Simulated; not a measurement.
The gradient vanishes at this geometry of [Mo(O)Cl3]+.

```xyz
5

Mo     0.0603    -0.0264    -0.0283
O      1.4447    -0.6315    -0.6790
Cl     0.5745     0.9181     1.8756
Cl    -0.7568     1.4336    -1.4362
Cl    -1.3228    -1.6940     0.2680
```
Charge +1, spin multiplicity 1.

### Question
Is this stationary point a minimum or a saddle point for B3LYP (VWN5)/def2-TZVP with def2 ECPs, unrestricted? Give the evidence from the Hessian.

### Answer
Minimum. Vibrational wavenumbers (cm⁻¹): 129, 129, 152, 254, 254, 446 (the lowest ones). No other multiplicity that converged ends lower. At this point <S²> = 0.00. Spin–orbit coupling is left out, which matters for heavy atoms.
